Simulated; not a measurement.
Reactions of `[BH2][GaH][F]`.

Calculated with an electronic-structure code (gas phase, PBE0-D4/def2-TZVP geometries, no zero-point term in ΔE). CCSD(T)/CBS is the MP2 limit (def2-TZVPP, def2-QZVPP) plus CCSD(T) − MP2 in def2-TZVPP, frozen cores. This one scheme is used for every species. For Ga outer-core shells are correlated without core-valence functions, which leaves a few kJ/mol of doubt a bond. Scalar relativity is left out up to krypton. One conformer a species, not always the lowest.

Order these by ΔE at CCSD(T)/CBS, lowest first. (Estimate.)
A. `[BH2][GaH][F]` + `BN` → `B[NH][GaH][F]` + BH₃
B. `[BH2][GaH][F]` + `BC[SiH3]` → `BBC[SiH3]` + `[F][GaH2]`
C. `[BH2][GaH][F]` + H–F → `[F][GaH][F]` + BH₃
D. `[BH2][GaH][F]` + H₂ → `[F][GaH2]` + BH₃
E. `[BH2][GaH][F]` + `BOBF` → `F[BH][GaH][F]` + `BOB`
F. `[BH2][GaH][F]` + `F[CH]([SiH3])[ZnH]` → `B[CH]([SiH3])[ZnH]` + `[F][GaH][F]`
G. `[BH2][GaH][F]` + `C1=CCCC1` → `[BH2][GaH2]` + `FC1C=CCC1`
H. `[BH2][GaH][F]` + `[SiH3]B1CO1` → `BB1CO1` + `[F][GaH][SiH3]`

F (-294.1 kJ/mol), C (-91.2 kJ/mol), A (-49.9 kJ/mol), H (-34.7 kJ/mol), D (-24.0 kJ/mol), B (-2.1 kJ/mol), E (+27.7 kJ/mol), G (+166.4 kJ/mol).

Largest T1 diagnostic: 0.016, for `BB1CO1`.

Wall times of runs on species here (2 to 13 atoms): PBE0-D4/def2-TZVPP single point (21 runs), 0.05 to 7.5 s each; PBE0-D4/def2-TZVP vibrational analysis (20 runs), 0.15 s to 7.9 min each. They ran on 2 to 4 threads of various AMD EPYC, Arm Neoverse and Intel Xeon processors (where recorded). Some hosts were shared, so the times are rough. The program was a development build.
